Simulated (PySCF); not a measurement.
# Dipole polarisabilities along the 6p block, charge +2

Calculated with PySCF 2.14 for the ground configurations, without spin-orbit coupling: coupled response for Hartree-Fock and DFT, finite fields for MP2 and CCSD(T), with Pb [Xe] 4f14 5d10; Bi [Xe] 4f14 5d10; Po 5s2 5p6 5d10; At [Xe] 4f14 5d10; Rn [Xe] 4f14 5d10 frozen. Mean α in bohr³, C₆ of like pairs in atomic units.

| species | α UHF | α PBE | α PBE0 | α MP2 | α CCSD(T) | C₆ UHF | C₆ PBE | C₆ PBE0 |
| --- | --- | --- | --- | --- | --- | --- | --- | --- |
| Tl²⁺ [Xe] 4f14 5d10 6s1 (aug-cc-pVTZ-DK3, spin-free X2C) | 14.58 | 12.10 | 12.49 | n/a | n/a | 81.62 | 71.25 | 72.41 |
| Pb²⁺ [Xe] 4f14 5d10 6s2 (aug-cc-pVTZ-DK3, spin-free X2C) | 15.58 | 13.34 | 13.78 | 15.30 | 15.12 | 100.5 | 85.84 | 88.57 |
| Bi²⁺ [Xe] 4f14 5d10 6s2 6p1 (aug-cc-pVTZ-DK3, spin-free X2C) | 16.92 | 16.02 | 16.10 | 16.83 | 16.82 | 119.9 | 112.1 | 112.9 |
| Po²⁺ [Xe] 4f14 5d10 6s2 6p2 (aug-cc-pVTZ-PP with ECP60MDF, ECP) | 16.75 | 16.48 | 16.39 | 16.76 | 16.79 | 126.4 | 123.3 | 122.7 |
| At²⁺ [Xe] 4f14 5d10 6s2 6p3 (aug-cc-pVTZ-DK3, spin-free X2C) | 15.79 | 15.96 | 15.77 | 15.83 | 15.86 | 125.4 | 126.4 | 124.8 |
| Rn²⁺ [Xe] 4f14 5d10 6s2 6p4 (aug-cc-pVTZ-DK3, spin-free X2C) | 15.16 | 15.50 | 15.29 | 15.26 | 15.26 | 125.2 | 128.4 | 126.4 |
